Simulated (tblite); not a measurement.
What does the GFN2-xTB structure of `CO[Si@H]1O[C@@H](C)[C@@H](C)O1` look like in three dimensions?

```
atom  x, y, z in Å
C1     3.6070    0.0417    0.3191
O2     2.2996    0.4760    0.1078
Si3    1.2073   -0.1746   -0.8745
O4     0.1397   -1.1541   -0.1177
C5    -1.1587   -0.8400   -0.5571
C6    -2.1819   -1.2638    0.4819
C7    -1.1506    0.6698   -0.9109
C8    -1.4761    1.5778    0.2670
O9     0.1473    0.9601   -1.3653
H10    4.0866   -0.2144   -0.6274
H11    3.6179   -0.8369    0.9675
H12    4.1569    0.8526    0.7969
H13    1.7808   -0.8391   -2.0377
H14   -1.3349   -1.3899   -1.4929
H15   -3.1769   -0.9531    0.1746
H16   -2.1640   -2.3456    0.5848
H17   -1.9414   -0.8245    1.4449
H18   -1.8441    0.8604   -1.7385
H19   -1.3051    2.6089   -0.0309
H20   -0.8082    1.3429    1.0918
H21   -2.5101    1.4626    0.5784
```

Orientation and origin are arbitrary. Atoms count from 1 in this order. Si3 (oxygen-bound silicon) is distorted tetrahedral (angles from 97.6° to 113.9°). The 3 O–Si bonds span 1.607 Å (O2–Si3, drawn single) to 1.635 Å (Si3–O4, drawn single), a spread of 0.028 Å. The C–C distances run from 1.519 Å (C5–C6, drawn single) to 1.551 Å (C5–C7, drawn single), a spread of 0.032 Å. The 5-membered ring Si3–O4–C5–C7–O9 has internal angles of 97.6° to 111.1° (sum 530°, against 540° for a flat polygon); it is puckered, 0.13 Å rms from its mean plane, widest ring torsion 32°.

Bonds between heavy atoms (Å): C1–O2 1.394, O2–Si3 1.607, Si3–O4 1.635, O4–C5 1.406, C5–C6 1.519, C5–C7 1.551, C7–C8 1.522, C7–O9 1.405, Si3–O9 1.629.

The geometry is computed with GFN2-xTB (gas phase).

Point group: C1 (no symmetry element, even within 0.4 Å). Its GFN2-xTB frequencies are all real (lowest 56 cm⁻¹). One conformer, not necessarily the lowest (C1–O2–Si3–O4 99°, O2–Si3–O4–C5 134°, Si3–O4–C5–C6 -156°, O4–C5–C7–C8 -88°, C5–C7–O9–Si3 -20°). 3 starts were optimised and ended at 0.00, 0.01 and 0.11 kcal/mol (GFN2-xTB); the lowest of these is shown.

Wall times with 21 atoms in the input: GFN2-xTB geometry optimisation, 0.71 s; GFN2-xTB harmonic vibrations run, 0.88 s. They ran on one thread of Arm Neoverse V1. This isn't a like-for-like benchmark. The hosts were shared with other jobs, which can slow a run.
